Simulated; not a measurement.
All-electron atom: Lr3+ in [Hg] 5f14 6p5.5 7s0.5 (fractional occupations, a model configuration). Calculated with a radial shooting solver on a logarithmic mesh with Libxc functionals: Dirac Kohn-Sham, BLYP, spin-unpolarised, spherical densities, finite nucleus; open shells fill j = l - 1/2 first; Fermi nuclear charge, rms radius 5.95 fm (estimated from 0.836 A^(1/3) + 0.57 fm).

Unscreened Slater integrals over Kohn-Sham orbitals (hartree). Large and small components are both included.

integral            value
F0(7s1/2,7s1/2)   0.32075
F0(7s1/2,5f7/2)   0.40310
G3(7s1/2,5f7/2)  0.024328
F0(7s1/2,5f5/2)   0.40429
G3(7s1/2,5f5/2)  0.023005
F0(7s1/2,6p3/2)   0.38197
G1(7s1/2,6p3/2)  0.058230
F0(5f7/2,5f7/2)   0.91448
F2(5f7/2,5f7/2)   0.45269
F4(5f7/2,5f7/2)   0.29577
F6(5f7/2,5f7/2)   0.21734
F0(5f7/2,5f5/2)   0.92844
F2(5f7/2,5f5/2)   0.45995
F4(5f7/2,5f5/2)   0.30073
G2(5f7/2,5f5/2)   0.45903
G4(5f7/2,5f5/2)   0.30024
G6(5f7/2,5f5/2)   0.22074
F0(5f7/2,6p3/2)   0.67248
F2(5f7/2,6p3/2)   0.27781
G2(5f7/2,6p3/2)   0.16301
G4(5f7/2,6p3/2)   0.12257
F0(5f5/2,5f5/2)   0.94303
F2(5f5/2,5f5/2)   0.46799
F4(5f5/2,5f5/2)   0.30634
F0(5f5/2,6p3/2)   0.67734
F2(5f5/2,6p3/2)   0.27386
G2(5f5/2,6p3/2)   0.15372
G4(5f5/2,6p3/2)   0.11666
F0(6p3/2,6p3/2)   0.58027
F2(6p3/2,6p3/2)   0.31779

Time and hardware: the calculation behind this took 0.16 s (wall time) on one thread (processor not recorded).
